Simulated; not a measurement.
Results of a calculation; reference values are marked as such.
Correlation energies from several functionals, in hartree. Species: Fr84+ [He] 2s1; Lu2+ [Xe] 4f14 6s1; Co4+ [Ar] 3d5; Fr57+ [Ar] 3d10 4s2; At2+ [Hg] 6p3. Level of theory: non-relativistic Kohn-Sham, PBE, spin-polarised, spherical densities, point nucleus (a radial shooting solver on a logarithmic mesh with Libxc functionals). Every spin shell is full or empty, so the densities are truly spherical. Functionals are evaluated on that one density, not self-consistently.

| functional | Fr84+ | Lu2+ | Co4+ | Fr57+ | At2+ |
|---|---|---|---|---|---|
| PW92 | -0.40848 | -7.1392 | -2.0648 | -3.9560 | -8.7635 |
| VWN5 | -0.40897 | -7.1693 | -2.0752 | -3.9679 | -8.7993 |
| Wigner | -0.12002 | -3.7156 | -1.1432 | -1.6723 | -4.4384 |
| P86 | -0.35262 | -4.6608 | -1.1840 | -2.3566 | -5.8032 |
| PW91 | -0.099353 | -4.4515 | -1.1431 | -2.0111 | -5.5425 |
| AM05 | -0.35769 | -6.7100 | -1.8978 | -3.6751 | -8.2699 |
| OP (B88) | -0.092279 | -3.6535 | -1.0374 | -1.6838 | -4.4407 |
| TPSS | -0.057320 | -4.1380 | -1.0478 | -1.7467 | -5.1606 |
| SCAN | -0.063624 | -4.2013 | -1.0330 | -1.7709 | -5.1921 |
| Tao-Mo | -0.041694 | -4.0426 | -0.98648 | -1.6846 | -5.0513 |

Time and hardware: 5 timed runs behind this took 0.11 to 0.49 s of wall time each (median 0.24 s), on one thread (processor not recorded).
